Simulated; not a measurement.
Reactions of CH₈ClNSi₂ (`NC([SiH3])[SiH2]Cl`).

Program: an electronic-structure code. Geometries: PBE0-D4/def2-TZVP. ΔE: electronic, gas phase. CBS: MP2 limit from def2 TZ/QZ plus the TZ coupled-cluster correction, frozen cores. This one scheme is used for every species. Functionals use def2-TZVPP. B3LYP here is the variant with VWN-RPA as its local correlation; programs differ in this. For As, Se outer-core shells are correlated without core-valence functions, which leaves a few kJ/mol of doubt a bond. Scalar relativity is left out up to krypton. One conformer a species, not always the lowest.

```csv
reaction,CCSD(T)/CBS(def2) (eV)
`NC([SiH3])[SiH2]Cl` + `[CH3][Al]([OH])[OH]` → `[CH3][Al]([OH])[O][SiH3]` + `NC[SiH2]Cl`,-1.23
`NC([SiH3])[SiH2]Cl` + `CC(F)S` → `CC(F)S[SiH3]` + `NC[SiH2]Cl`,-0.60
`NC([SiH3])[SiH2]Cl` + `F[SiH](F)S` → `F[SiH](F)S[SiH2]Cl` + `NC[SiH3]`,-0.65
`NC([SiH3])[SiH2]Cl` + arsine → `NC([SiH3])[AsH2]` + `[SiH3]Cl`,0.29
`NC([SiH3])[SiH2]Cl` + `SS` → `SS[SiH2]Cl` + `NC[SiH3]`,?
`NC([SiH3])[SiH2]Cl` + `OC[SiH2]O` → `OC[SiH2]O[SiH3]` + `NC[SiH2]Cl`,-1.21
`NC([SiH3])[SiH2]Cl` + `N[SiH2][SeH]` → `[SiH3]N[SiH2][SeH]` + `NC[SiH2]Cl`,-0.64
`NC([SiH3])[SiH2]Cl` + `NB[SeH]` → `[SiH3]NB[SeH]` + `NC[SiH2]Cl`,-0.53
`NC([SiH3])[SiH2]Cl` + `BNCC` → `BN(CC)[SiH2]Cl` + `NC[SiH3]`,?
`NC([SiH3])[SiH2]Cl` + `COC=O` → `O=COC[SiH2]Cl` + `NC[SiH3]`,?
```

(1) Fill in the missing values. (Estimate.)

Largest T1 diagnostic: 0.015, for `COC=O`.

Answers

(1) The calculation gave: `NC([SiH3])[SiH2]Cl` + `SS` → `SS[SiH2]Cl` + `NC[SiH3]`: -0.63 eV; `NC([SiH3])[SiH2]Cl` + `BNCC` → `BN(CC)[SiH2]Cl` + `NC[SiH3]`: -0.49 eV; `NC([SiH3])[SiH2]Cl` + `COC=O` → `O=COC[SiH2]Cl` + `NC[SiH3]`: +0.19 eV.

Wall times of runs on species here (4 to 15 atoms): PBE0-D4/def2-TZVPP single point (24 runs), 0.35 to 7 s each on 2 to 4 threads, plus one NVIDIA H100 GPU for one of the runs; CCSD(T)/def2-TZVPP single point (24 runs), 0.95 s to 15 min each on 2 to 4 threads, plus one NVIDIA H100 GPU for one of the runs. They ran on various AMD EPYC, Arm Neoverse and Intel Xeon processors (where recorded). Some hosts and some GPUs were shared, so the times are rough. The program was a development build.
